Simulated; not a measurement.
Reactions of C$_{4}$H$_{6}$S, SMILES `CC=C1CS1`.

Program: an electronic-structure code. Geometries: PBE0-D4/def2-TZVP. ΔE: electronic, gas phase. CCSD(T)/CBS is the MP2 limit (def2-TZVPP, def2-QZVPP) plus CCSD(T) − MP2 in def2-TZVPP, frozen cores. This one scheme is used for every species, atoms too. For atomizations the MP2-based limit and the directly extrapolated one differ by several kJ/mol either way, and by 10 to 25 for some Ge, Se and Sn compounds, so smaller differences from it don't rank the levels. Double bonds are as drawn, so ΔE can hold a change between cis and trans. Functionals use def2-TZVPP. Open shells (•) are unrestricted, without spin–orbit coupling. Spin–orbit coupling would lower the free atoms: a little for C, S. Elements past krypton have def2 core potentials. Bonds to W are less sure, by a few kJ/mol each and by 10 to 20 or more in all where they break to atoms, as the def2 sets lack core-valence functions. One conformer a species, not always the lowest.

```tsv
reaction	B2PLYP (kJ/mol)	r2SCAN-D4 (kJ/mol)	HF/CBS(def2) (kJ/mol)
`C/C=C1\CS1` → 4 C• + 6 H• + S•	4417	4493	3246
`C/C=C1\CS1` + H–F → `F/C=C1\CS1` + CH₄	43	39	38
`C/C=C1\CS1` → `CC1C=CS1`	-10	-5	-14
`C/C=C1\CS1` + H₂ → `C=C1CS1` + CH₄	-65	-60	-77
`C/C=C1\CS1` → `C#CCCS`	41	64	17
`C/C=C1\CS1` → `CCC1=CS1`	94	105	90
`C/C=C1\CS1` + `BN[SiH2]O` → `BN[SiH2]OC` + `C=C1CS1`	65	66	55
`C/C=C1\CS1` + `[O]=[W]([OH])(=[S])[Cl]` → `C[O][W](=[O])(=[S])[Cl]` + `C=C1CS1`	43	47	38
`C/C=C1\CS1` → `C=C1CS1` + `[CH2]` (triplet)	435	422	297
```

(1) Give the CCSD(T)/CBS values in the same order. (Best estimate.)

Largest T1 diagnostic: 0.022, for `[O]=[W]([OH])(=[S])[Cl]`.

Results:

(1) Computed: 4449, 58, -20, -59, 36, 89, 69, 48, 444 kJ/mol.

Wall-clock times of runs on species here (2 to 13 atoms): PBE0-D4/def2-TZVPP single point (14 runs), 0.05 to 5.5 s each; r2SCAN-D4/def2-TZVPP single point (14 runs), 0.2 to 8 s each; PBE0-D4/def2-TZVP relaxation (14 runs), 0.15 s to 2.2 min each; CCSD(T)/def2-TZVPP single point (14 runs), 0.1 s to 8.9 min each. They ran on 2 to 4 threads of various AMD EPYC, Arm Neoverse and Intel Xeon processors (where recorded). Some hosts were shared with other jobs. The program was a development build.
